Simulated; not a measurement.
Bonds to the group Y in Y-Bi(OH)2. All species are isolated molecules in the gas phase. Each species was relaxed from one start; no search for lower structures was made at this level. In the def2 sets, heavy atoms carry core potentials. Strings in code marks are SMILES.

Level of theory: CAM-B3LYP-D3(BJ)/def2-TZVP // PBE0-D3(BJ)/def2-SVP. All candidates: neutral, multiplicity 1.

The HOMO is -8.84 eV. The LUMO is -0.23 eV and the HOMO–LUMO gap is 8.62 eV.

Problem. Say which member has these values.
(A) `[OH][Bi]([OH])[CH2]C(F)(F)F`
(B) `[CH3][Bi]([OH])[OH]` (O–Bi–O–H torsion 65°, O–Bi–O–H torsion -65°)
(C) `[OH][Bi]([OH])[c]1ccccc1`
(D) `C=CC[CH2][Bi]([OH])[OH]`

Solution. C, `[OH][Bi]([OH])[c]1ccccc1`. The others give `[CH3][Bi]([OH])[OH]` (O–Bi–O–H torsion 65°, O–Bi–O–H torsion -65°): -8.97 eV, 0.15 eV, 9.11 eV; `C=CC[CH2][Bi]([OH])[OH]`: -8.42 eV, 0.02 eV, 8.44 eV; `[OH][Bi]([OH])[CH2]C(F)(F)F`: -9.17 eV, -0.34 eV, 8.82 eV
